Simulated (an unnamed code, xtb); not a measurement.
One start relaxed at several levels (xtb for GFN2-xTB, else the unnamed code in def2-TZVP; correlated levels with the program's default frozen cores; the unnamed code runs restricted): CH4Ga2, drawn as [CH][GaH][GaH2].

```xyz
7

Ga    -0.6624    -0.5648     0.5756
Ga    -0.3232     1.3033    -1.0248
C      0.5659    -1.7709     1.1960
H     -1.9632    -0.2717     1.5204
H      0.9326     2.2222    -0.6233
H     -0.1618     0.8304    -2.5615
H      1.6121    -1.7485     0.9174
```
Charge 0, spin multiplicity 1.

MP2 started from a stationary point reached with PBE0/def2-TZVP. Bonds are judged by distance (1.2 times the sum of covalent radii, 1.32 for bridging hydrogen, 1.5 where pieces are held stiffly; atoms across a flat four-ring of two O, N, S or halogen bridges, and doubly bridged s-block atoms, are not joined).

```
level     first stationary point  lowering from it (kcal/mol)                                            final structure  point group  C–Ga bonds (Å)  Ga–Ga bonds (Å)  C–H bonds (Å)  lowest mode (cm⁻¹)  rough cost (core-s, shared machine)
--------  ----------------------  ---------------------------  ---------------------------------------------------------  -----------  --------------  ---------------  -------------  ------------------  -----------------------------------
GFN2-xTB                 minimum                          0.0                                            [GaH][CH][GaH2]           C1  1.975 to 2.051                -          1.120                  91                                    -
PBE                      minimum                          0.0  formed Ga–H, Ga–C (bonds: 2 C–Ga, 1 C–H, 1 Ga–Ga, 4 Ga–H)          C2v           1.860            2.588          1.087                 237                                  300
PBE0                     minimum                          0.0  formed Ga–H, Ga–C (bonds: 2 C–Ga, 1 C–H, 1 Ga–Ga, 4 Ga–H)          C2v           1.847            2.569          1.080                 246                                  400
MP2                      minimum                          0.0  formed Ga–H, Ga–C (bonds: 2 C–Ga, 1 C–H, 1 Ga–Ga, 4 Ga–H)          C2v           1.853            2.556          1.081                 253       800 (from a pre-relaxed start)
```

GFN2-xTB: Another start of this set ends 64.9 kcal/mol lower at this level (CH3Ga + Ga + H, closest contact Ga···H 1.91 Å; C1).
GFN2-xTB: The multiplicity was held at 1; other spin states were not compared, and one may lie lower.
PBE: Another start of this set ends 23.8 kcal/mol lower at this level ([CH3][GaH][Ga]; Cs).
PBE0: Another start of this set ends 25.0 kcal/mol lower at this level ([Ga][CH2][GaH2]; Cs).
MP2: Another start of this set ends 19.0 kcal/mol lower at this level ([Ga][CH2][GaH2]; Cs).
